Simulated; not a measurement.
**Abstraction of H: B(CH3)2(NH2) + SiH(NH2)2 → B(CH2)(CH3)(NH2) + SiH2(NH2)2**

Species: B(CH3)2(NH2), singlet; SiH(NH2)2, doublet; B(CH2)(CH3)(NH2), doublet; SiH2(NH2)2, singlet. A radical takes H: the energy is the difference in strength between the C–H bond broken and the Si–H bond made.

Shapes, held fixed at every level: PBE0-D4/def2-TZVP. Flexible molecules stand in one conformer, not always the lowest. Programs: an electronic-structure code. The zero-point and thermal change to 298 K, harmonic and unscaled (PBE0-D4/def2-TZVP), is -9.0 kJ/mol.

| level | kind | ΔH(298 K) (kJ/mol) | less CCSD(T)/CBS estimate | core time (sum over the molecules) |
| --- | --- | --- | --- | --- |
| HF/def2-SVP | Hartree–Fock | -13.8 | -28.3 | – |
| SPW92/def2-TZVPP | LDA | +45.8 | +31.3 | 14 s |
| r2SCAN-D4/def2-TZVPP | meta-GGA | +17.6 | +3.1 | 49 s |
| B3LYP-D4/def2-TZVPP | global hybrid | +16.5 | +2.0 | 42 s |
| BHLYP-D4/def2-TZVPP | global hybrid | +5.7 | -8.8 | 35 s |
| CCSD(T)/def2-TZVPP | coupled cluster or CI | +14.3 | -0.2 | 68 min |
| CCSD(T)/CBS estimate | coupled cluster or CI | +14.5 | 0.0 | 71 min |

The highest level, CCSD(T)/CBS estimate, gives ΔH(298 K) = +14.5 kJ/mol; the levels span -13.8 to +45.8. They disagree on the sign: 6 of 7 are positive. The column of differences is taken from that level and isn't an error. No measured value is set beside it here. Open shells run unrestricted. The CBS estimate extrapolates MP2 from def2-TZVPP and def2-QZVPP and adds CCSD(T) − MP2 in the triple-zeta set, cores frozen. Core time is wall time times threads, on shared x86 and Arm servers, and rough.

Time and hardware: 28 of the runs behind this (inputs of 8 to 12 atoms) needed 1 s to 16 min of wall time each (median 4 s), on 2 to 4 threads of AMD EPYC 7R13 or Arm Neoverse V1 (where recorded), plus one NVIDIA H100 GPU for one of the runs. Some hosts and some GPUs were shared, and the program was a development build.
